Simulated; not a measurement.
Ca III, configuration [Ar]. Calculated with a radial shooting solver on a logarithmic mesh with Libxc functionals: scalar-relativistic Kohn-Sham, LB94 model potential, spin-polarised, spherical densities, finite nucleus; Fermi nuclear charge, rms radius 3.4776 fm.

Radial electron density D(r) = 4 pi r^2 rho(r):

```
   r/bohr * D(r) (the largest magnitude, 24.6, reaches the edge; | marks zero)
 0.009764 |         *
  0.01251 |              *
  0.01603 |                    *
  0.02055 |                            *
  0.02633 |                                    *
  0.03374 |                                            *
  0.04324 |                                                  *
  0.05541 |                                                    *
    0.071 |                                                *
  0.09099 |                                          *
   0.1166 |                                      *
   0.1494 |                                        *
   0.1915 |                                                *
   0.2454 |                                                      *
   0.3144 |                                                 *
   0.4029 |                                  *
   0.5163 |                  *
   0.6617 |             *
   0.8479 |               *
    1.087 |                *
    1.392 |           *
    1.784 |     *
    2.286 | *
     2.93 *
    3.755 *
    4.811 *
```

D(r) has 3 maxima, at r = 0.0528, 0.253, 1.00 bohr, and minima at 0.122, 0.667 bohr, inside which lie 2.16, 10.42 electrons.

Time and hardware: the calculation behind this took 2.5 s of wall time on one thread (processor not recorded).
